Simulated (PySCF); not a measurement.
Screening by computed properties: pick the candidate that meets the target.

All species are isolated and taken at one optimised geometry, non-relativistic unless stated. Electronic properties by PySCF.

The conformers computed, where there is a choice (atom-mapped SMILES and torsion angles):
- `[CH2:1]=[CH:2][C:3]1=[C:4]([CH:5]=[CH2:6])[CH2:7][CH2:8]1`: C1–C2–C3–C4 180°, C3–C4–C5–C6 180°
- `[O:1]=[C:2]([F:3])[c:4]1[s:5][c:6]([Cl:7])[cH:8][c:9]1[F:10]`: O1–C2–C4–S5 0°
- `[F:1][CH2:2][CH:3]1[CH2:4][CH2:5]1`: F1–C2–C3–C4 -156°
- `[CH2:1]=[CH:2][c:3]1[cH:4][cH:5][s+:6][cH:7][c:8]1[F:9]`: C1–C2–C3–C4 0°
- `[CH3:1][O:2][c:3]1[p:4][cH:5][cH:6][s:7]1`: C1–O2–C3–P4 180°

The conformers of `O=C1CCCCO1` aren't listed.

(1) Wanted: dipole moment between 1 D and 3 D (CAM-B3LYP/def2-SVPD) and HOMO–LUMO gap above 6.6 eV (CAM-B3LYP/def2-SVPD), at GFN2-xTB geometries. Which candidate meets both?
A. `O=C(F)c1sc(Cl)cc1F`
B. `C=CC1CCC=1C=C`
C. `C/C=C(/C)F`
D. `P#CC1=CC=CS1`

(2) Wanted: HOMO energy between -8.7 eV and -8 eV (CAM-B3LYP/def2-SVPD) and static isotropic polarisability below 60 au (CAM-B3LYP/def2-SVPD), at GFN2-xTB geometries. Which candidate meets both?
A. `C/C=C(/C)F`
B. `C=CC1=C(C=C)CC1`
C. `[s+]1cc(c(C=C)cc1)F`
D. `COc1pccs1`
E. `O=C(F)c1sc(Cl)cc1F`
F. `FCC1CC1`
G. `C1(=O)CCCCO1`

(3) Wanted: smallest rotational constant between 2.68 GHz and 2.8 GHz (GFN2-xTB) and lowest singlet excitation above 4.7 eV (TDDFT CAM-B3LYP/def2-SVPD), at GFN2-xTB geometries. Which candidate meets both?
A. `P#Cc1cccs1`
B. `C=CC1=C(C=C)CC1`
C. `O=C(F)c1sc(Cl)cc1F`
D. `C/C=C(\C)F`
E. `FCC1CC1`
F. `C/C=C(/C)F`
G. `C=CC1=C(F)C=[S+]C=C1`

(4) Wanted: electronic spatial extent ⟨r²⟩ about the centre of nuclear charge above 1160 bohr² (CAM-B3LYP/def2-SVPD) and lowest triplet excitation (Tamm–Dancoff) below 2.6 eV (TDA CAM-B3LYP/def2-SVPD), at GFN2-xTB geometries. Which candidate meets both?
A. `COc1pccs1`
B. `c1(sc(cc1F)Cl)C(=O)F`
C. `P#Cc1cccs1`
D. `C=CC1=C(C=C)CC1`
E. `C/C=C(/C)F`

Answers

(1) C. Computed values:
```
           species  dipole moment  HOMO–LUMO gap
     C=CC1CCC=1C=C         0.10 D        6.81 eV
        C/C=C(/C)F         1.60 D        9.65 eV
      P#CC1=CC=CS1         1.92 D        6.48 eV
O=C(F)c1sc(Cl)cc1F         3.97 D        7.47 eV
```

(2) A. Computed values:
| species | HOMO energy | static isotropic polarisability |
| --- | --- | --- |
| [s+]1cc(c(C=C)cc1)F | -13.26 eV | 103.3 au |
| FCC1CC1 | -9.93 eV | 47.4 au |
| C1(=O)CCCCO1 | -9.17 eV | 63.1 au |
| O=C(F)c1sc(Cl)cc1F | -9.03 eV | 95.5 au |
| C/C=C(/C)F | -8.32 eV | 51.6 au |
| COc1pccs1 | -7.30 eV | 93.2 au |
| C=CC1=C(C=C)CC1 | -7.17 eV | 108.8 au |

(3) F. Computed values:
```
             species  smallest rotational constant  lowest singlet excitation
  O=C(F)c1sc(Cl)cc1F                     0.476 GHz                    4.82 eV
C=CC1=C(F)C=[S+]C=C1                     0.770 GHz                    4.04 eV
          P#Cc1cccs1                     0.888 GHz                    3.50 eV
     C=CC1=C(C=C)CC1                     1.029 GHz                    4.67 eV
          C/C=C(\C)F                     2.637 GHz                    6.70 eV
          C/C=C(/C)F                     2.714 GHz                    6.53 eV
             FCC1CC1                     2.833 GHz                    8.35 eV
```

(4) C. Computed values:
```csv
species,electronic spatial extent ⟨r²⟩ about the centre of nuclear charge,lowest triplet excitation (Tamm–Dancoff)
C/C=C(/C)F,480 bohr²,4.48 eV
COc1pccs1,1003 bohr²,2.83 eV
C=CC1=C(C=C)CC1,1153 bohr²,2.46 eV
P#Cc1cccs1,1172 bohr²,2.32 eV
c1(sc(cc1F)Cl)C(=O)F,2020 bohr²,3.09 eV
```

Time and hardware: 9 timed runs behind this (TDDFT CAM-B3LYP/def2-SVPD; inputs of 10 to 18 atoms) took 13 to 96 s of wall time each (median 39 s), on one thread of various Arm Neoverse processors (where recorded). Some hosts were shared, so the times are rough.
